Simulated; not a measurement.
cis-Ni(CN)2(CO)2 (NiC₄N₂O₂). Charge 0, multiplicity 1. Geometry B3LYP-D4/def2-SVP; atoms count from 1.

| atom | x (Å) | y (Å) | z (Å) |
| --- | --- | --- | --- |
| C1 | -0.633 | -1.253 | 1.087 |
| C2 | -1.577 | 0.815 | -0.026 |
| C3 | 0.601 | 1.390 | -1.171 |
| C4 | 1.665 | -0.942 | 0.084 |
| N5 | -1.006 | -2.094 | 1.800 |
| N6 | -2.593 | 1.381 | -0.072 |
| Ni7 | 0.097 | 0.019 | -0.047 |
| O8 | 0.851 | 2.253 | -1.856 |
| O9 | 2.595 | -1.570 | 0.201 |

The restricted singlet is unstable towards broken spin symmetry in Hartree–Fock (as tested in another run); at PBE0-D4/def2-TZVP this wasn't settled. No other spin state of charge 0 was run. Another isomer (singlet) lies 0.22 eV lower at PBE0-D4/def2-TZVP; other spin states weren't run for this one.

(1) Estimate the Mulliken populations from the PBE0/def2-TZVP orbitals of the program.

(2) And the Mayer bond orders between bonded heavy atoms (over 0.3)?

## Answers

(1) 
```csv
atom,charge (e),d electrons
C1,-0.30,–
C2,-0.30,–
C3,0.09,–
C4,0.09,–
N5,-0.04,–
N6,-0.04,–
Ni7,0.43,8.55
O8,0.03,–
O9,0.03,–
```
Mulliken values and Mayer orders depend strongly on the basis.

(2) C1–Ni7 0.79 (1.85 Å); C2–Ni7 0.79 (1.85 Å); C3–Ni7 0.71 (1.84 Å); C4–Ni7 0.71 (1.84 Å); C1–N5 3.00 (1.16 Å); C2–N6 3.00 (1.16 Å); C3–O8 2.46 (1.13 Å); C4–O9 2.46 (1.13 Å).
